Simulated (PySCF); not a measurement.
Worked example: chemical shift, span and skew from a shielding tensor

Al(F)(Me)2(NH3) (C2H9AlFN), SMILES N.[CH3][Al]([CH3])[F] (of its parts, which are bonded in the computed structure), neutral, multiplicity 1. Atoms are numbered in the order given.

```xyz
14

Al    -0.1394     0.1567     0.1438
F      0.5268     1.6612    -0.2819
C      0.3792    -0.5130     1.9188
H     -0.1751     0.0104     2.7169
H      1.4508    -0.3581     2.1342
H      0.1673    -1.5886     2.0526
C     -1.9130    -0.2172    -0.6194
H     -2.7016     0.3319    -0.0766
H     -2.1893    -1.2851    -0.5645
H     -1.9934     0.0910    -1.6764
N      1.1020    -0.9276    -1.1027
H      0.9590    -1.9370    -1.0577
H      2.0780    -0.7414    -0.8670
H      0.9643    -0.6373    -2.0720
```

The structure is a stationary point at PBE0-D3(BJ)/def2-SVP. The structure was generated by enumeration; whether it is a known compound was not checked.

GIAO shieldings from B3LYP/pcSseg-1 run with PySCF, non-relativistic, no solvent. The symmetric part of the tensor of N11 has the principal values 221.2, 225.4, 229.4 ppm. The same nucleus in NH3 has σ = 265.5 ppm at this level (PySCF, at its B3LYP-D3(BJ)/def2-TZVP geometry).

### Question
Work out the isotropic shielding, the ¹⁵N shift against NH3, the span and the skew.

### Answer

σ(iso) = (σ11 + σ22 + σ33)/3 = 225.3 ppm. δ = σ(ref) − σ(iso) = 265.5 − (225.3) = 40.2 ppm.
Span Ω = σ33 − σ11 = 8.2 ppm. Skew κ = 3(σ(iso) − σ22)/Ω = -0.02. Tumbling in solution averages the tensor to δ; in a static solid the shielding alone would spread this spin-1/2 line over Ω.
